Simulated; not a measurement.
`[CH3][Al]([OH])[SeH]` and `[CH3][Al]([CH3])[OH]` differ in one atom or group.

PBE0-D4/def2-TZVP geometries, multiplicity 1. Each molecule was computed in one conformer, which needn't be the lowest.

Scalar relativity is left out up to krypton.

```json
{"property": "HOMO energy (PBE/def2-TZVPP) / eV", "`[CH3][Al]([OH])[SeH]`": "-6.05"}
{"property": "size of the dipole moment (PBE/def2-TZVPP) / D", "`[CH3][Al]([OH])[SeH]`": "0.65"}
{"property": "HOMO–LUMO gap (ωB97M-V/def2-TZVPP) / eV", "`[CH3][Al]([OH])[SeH]`": "10.61"}
{"property": "HOMO energy (ωB97M-V/def2-TZVPP) / eV", "`[CH3][Al]([OH])[SeH]`": "-9.34"}
{"property": "HOMO–LUMO gap (B3LYP/def2-TZVPP) / eV", "`[CH3][Al]([OH])[SeH]`": "6.41"}
{"property": "LUMO energy (PBE/def2-TZVPP) / eV", "`[CH3][Al]([OH])[SeH]`": "-1.03"}
```

Task: What does the change do to each property? (Best estimate.)

Result: Computed: 
| property | `[CH3][Al]([CH3])[OH]` | shift |
| --- | --- | --- |
| HOMO energy (PBE/def2-TZVPP) / eV | -6.33 | -0.28 |
| size of the dipole moment (PBE/def2-TZVPP) / D | 1.21 | 0.56 |
| HOMO–LUMO gap (ωB97M-V/def2-TZVPP) / eV | 11.39 | 0.78 |
| HOMO energy (ωB97M-V/def2-TZVPP) / eV | -9.86 | -0.52 |
| HOMO–LUMO gap (B3LYP/def2-TZVPP) / eV | 7.25 | 0.84 |
| LUMO energy (PBE/def2-TZVPP) / eV | -0.69 | 0.34 |

With PBE0 the HOMO falls by 0.44 eV and the LUMO rises by 0.32 eV, so the gap widens by about 0.76 eV. PBE moves the HOMO by -0.28 eV and ωB97M-V by -0.52 eV. Dipoles are sizes alone; their direction can turn.

B3LYP here is the variant with VWN-RPA as its local correlation; programs differ in this.

Spin–orbit coupling is left out; it splits and shifts lone-pair levels of the heavy atoms by tenths of an eV.

Positive LUMOs are unbound, so they and the gaps depend on the basis.

Wall times of runs on species here (9 to 11 atoms): PBE0-D4/def2-TZVPP single point (2 runs), 3.2 to 6.5 s each; B97M-V/def2-TZVPP single point (2 runs), 8.5 to 21 s each; wB97M-V/def2-TZVPP single point (2 runs), 12 to 25 s each; PBE0-D4/def2-TZVP relaxation (2 runs), 26 s to 1.9 min each; PBE0-D4/def2-TZVP vibrational analysis (2 runs), 1.9 to 4.7 min each. They ran on 2 to 4 threads of Arm Neoverse V1 (where recorded). Some hosts were shared with other jobs. The program was a development build.
